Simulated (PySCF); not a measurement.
# Dipole moment and polarisability of GeIMe3

Compound: GeIMe3, C₃H₉GeI.
Geometry (PBE0-D3(BJ)/def2-SVP, Å), atoms numbered from 1 in this order:
```
atom  x, y, z in Å
Ge1    0.004   -0.003    0.368
I2     0.047    0.002    2.920
C3     1.861   -0.014   -0.219
H4     2.395    0.857    0.187
H5     1.901    0.024   -1.319
H6     2.364   -0.928    0.124
C7    -0.927    1.618   -0.176
H8    -1.959    1.611    0.201
H9    -0.950    1.682   -1.275
H10   -0.412    2.505    0.220
C11   -0.947   -1.615   -0.167
H12   -1.978   -1.594    0.214
H13   -0.443   -2.505    0.232
H14   -0.975   -1.683   -1.266
```

Level: PBE0/def2-SVPD (PySCF), static field, nuclei fixed, core orbitals frozen in the response. The polarisability tensor in these axes (au):

```
x    97.56   0.01   0.34
y     0.01  97.56   0.01
z     0.34   0.01 119.73
```

**Question.** Give the principal values, the mean and the anisotropy Δα = √{½[(α1 − α2)² + (α2 − α3)² + (α1 − α3)²]}.

**Answer.** Principal values 97.54, 97.57 and 119.73 au; mean 104.95 au = 15.55 Å³ = 17.30 × 10⁻⁴⁰ C²·m²/J; Δα = 22.18 au (21 % of the mean).

**Question.** What is the dipole moment, and where does it point?

**Answer.** (-0.05, -0.01, -2.96) D, 2.96 D in size, pointing from the negative to the positive side. Measured along this direction, the outermost atoms are I2 at the negative end and H5, H14 and H9 at the positive end.

**Question.** Form Σ f/ω² (atomic units) for the 15 lowest TDDFT singlets, given as eV and f, and set it beside the mean polarisability, which is this sum over all singlets: 5.47, 0.0114; 5.47, 0.0111; 6.48, 0.0765; 6.49, 0.0769; 7.20, 0.1277; 7.27, 0.0011; 7.27, 0.0011; 7.29, 0.0000; 7.33, 0.0221; 7.33, 0.0223; 7.44, 0.0063; 7.44, 0.0062; 7.62, 0.0075; 7.62, 0.0074; 7.66, 0.0000.

**Answer.** They add up to 6.08 au, 5.8 % of the 104.95 au; the largest single term is 1.82 au, from the state at 7.20 eV. Terms in order: 0.28, 0.28, 1.35, 1.35, 1.82, 0.02, 0.02, 0.00, 0.30, 0.31, 0.08, 0.08, 0.10, 0.09, 0.00 au. Higher excitations give the rest. The strengths listed sum to 0.378.

**Question.** Find the Langevin capture rate constant for O2+ (31.990 u) meeting this molecule (245.896 u), k = 2.342 × 10⁻⁹ cm³/s × √(α in Å³ / reduced mass in u).

**Answer.** The reduced mass is 28.31 u, so k = 1.74 × 10⁻⁹ cm³/s. The formula leaves out the permanent dipole, which adds to the capture rate.

**Question.** What would n − 1 = 2πNα be for an ideal gas of these molecules at 298.15 K and 1 atm, electronic part alone?

**Answer.** N = p/kT = 2.4615 × 10¹⁹ cm⁻³, so n − 1 = 2π × N × 15.55 × 10⁻²⁴ cm³ = 2405 × 10⁻⁶ at long wavelengths, for an ideal gas.

**Question.** Estimate the molar refractivity from the static electronic polarisability.

**Answer.** Lorentz–Lorenz: R = (4π/3)N_A α = 2.5225 cm³/(mol·Å³) × 15.55 Å³ = 39.2 cm³/mol, in the limit of long wavelengths.

Geometry: PBE0-D3(BJ)/def2-SVP; no solvent, vibrations or thermal averaging. Atoms past krypton carry effective core potentials; spin–orbit coupling is left out. The calculation is non-relativistic apart from the core potentials, for germanium too.

The TDDFT PBE0/def2-SVPD run behind this (14 atoms in its input) took 3.5 min (wall time) on one thread of Intel Xeon at 2.5 GHz, with a peak memory of 1 GiB. The host was shared with other jobs.
